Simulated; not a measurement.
`CN(C)[SiH2]S` + H₂S → `S[SiH2]S` + `CNC`  (ligand exchange at the Si–N bond)

Gas-phase electronic energies from the program, PBE0-D4/def2-TZVP geometries. CBS: MP2 limit from def2 TZ/QZ plus the TZ coupled-cluster correction, frozen cores. This one scheme is used for every species. Functionals use def2-TZVPP. B3LYP here is the variant with VWN-RPA as its local correlation; programs differ in this. One conformer a species, not always the lowest.

| level | ΔE (kcal/mol) | difference from CCSD(T)/CBS |
| --- | --- | --- |
| B3LYP-D4 | 1.3 | 0.5 |
| ωB97M-V | 0.8 | 0.0 |
| PBE | -2.1 | -2.9 |
| PBE0 | -1.9 | -2.7 |
| HF/def2-TZVPP | -0.3 | -1.1 |
| MP2/def2-TZVPP | 1.6 | 0.8 |
| CCSD(T)/def2-TZVPP | 1.6 | 0.8 |
| MP2/def2-QZVPP | 1.2 | 0.4 |
| HF/CBS(def2) | 0.0 | -0.8 |
| CCSD/CBS(def2) | 0.6 | -0.2 |
| CCSD(T)/CBS | 0.8 | 0 |

Largest T1 diagnostic among the species: 0.011.

In def2-TZVPP, CCSD(T) changes the Hartree–Fock value by +1.9 kcal/mol (the triples alone add +0.2 kcal/mol) and MP2 changes it by +1.9 kcal/mol. The D4 term adds +1.8 kcal/mol with B3LYP and +1.1 kcal/mol with PBE0; it sums over pairs of atoms, weighted by their polarisabilities, and B3LYP, whose exchange is more repulsive, gets the larger term.

CCSD(T)/CBS has its own doubt, a few kJ/mol and more with outer-core shells, so smaller differences from it don't rank the levels.

Wall-clock times of runs on species here (3 to 14 atoms): PBE0-D4/def2-TZVPP single point (4 runs), 0.25 to 4 s each on 2 to 4 threads; CCSD(T)/def2-QZVPP single point, 8 s on 2 threads; MP2/def2-QZVPP single point (3 runs), 12 to 34 s each on 2 to 4 threads; PBE0-D4/def2-TZVP vibrational analysis (3 runs), 2.9 to 75 s each on 2 threads. The processor was Arm Neoverse V2 (where recorded). Some hosts were shared, and the program was a development build.
